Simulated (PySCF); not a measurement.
## Does the structure fit the spectrum?

A compound C5H6NOP gives the data below (simulated from a calculation) and was assigned the structure `COc1cpccn1`.

13C{1H} NMR (computed): δ 198.0 (C), 151.1 (CH), 150.2 (CH), 147.5 (CH), 59.9 (CH3).

1H NMR (400 MHz, computed): δ 9.08 (m, 1H), 9.07 (m, 1H), 8.66 (m, 1H), 4.17 (s, 3H).

Relativity neglected, rapidly exchanging positions averaged, in vacuum, single conformer. PBE0/pcSseg-1 with gauge-including orbitals; geometry from GFN2-xTB; PySCF 2.14.

Referencing at the same level of theory: 1H (σref 31.72) and 13C (σref 186.93) vs TMS.

**Question.** Compare with the shifts computed for the proposed structure, pairing carbons in order of shift.

**Answer.** Numbering as in the mapped SMILES `[CH3:1][O:2][c:3]1[cH:4][p:5][cH:6][cH:7][n:8]1`. Hydrogens are named by the atom that carries them.

```tsv
atom	computed for proposal	given list	difference
C3	171.0	198.0	-27.0
C7	157.6	151.1	+6.5
C4	143.9	150.2	-6.3
C6	143.5	147.5	-4.0
C1	55.6	59.9	-4.3
```

The rms difference is 13.0 ppm and the largest -27.0 ppm at C3 (aromatic carbon bearing oxygen). The proposal doesn't fit.

**Question.** Which isomer fits?

**Answer.** `COc1cnccp1`.

1. δC 198.0: aromatic carbon bearing oxygen; the electronegative substituent deshields the carbon that carries it.
2. δC 150.2, 147.5: aromatic CH next to a ring nitrogen; the adjacent pyridine-type nitrogen withdraws density from it.
3. δH 9.08, 9.07: hydrogen on an aromatic CH next to a ring nitrogen; ring current plus the neighbouring ring nitrogen.
4. δH 8.66: hydrogen on an aromatic CH; it sits in the deshielding region of the aromatic ring current.

This is the structure that produced the data.

Splittings by 31P in the carbon and heteronuclear signals aren't shown, as no couplings were computed. Shifts are as computed. Against solution values, carbons near 30 ppm lie about +3 ppm off and those near 130 ppm about +5 ppm. Of 1211 compounds with measured shifts, 218 miss one by over three times the rms of a fit or turn the order of signals round; such compounds aren't used in these exercises. Multiplicities follow the n + 1 count of equivalent neighbours, as no J values were calculated; m marks all less simple cases, F and P coupling included.

Of two timed runs behind this (PBE0/pcSseg-1 NMR shielding; inputs of 14 atoms), the shorter took 28 s of wall time and the longer 31 s, on one thread (processor not recorded).
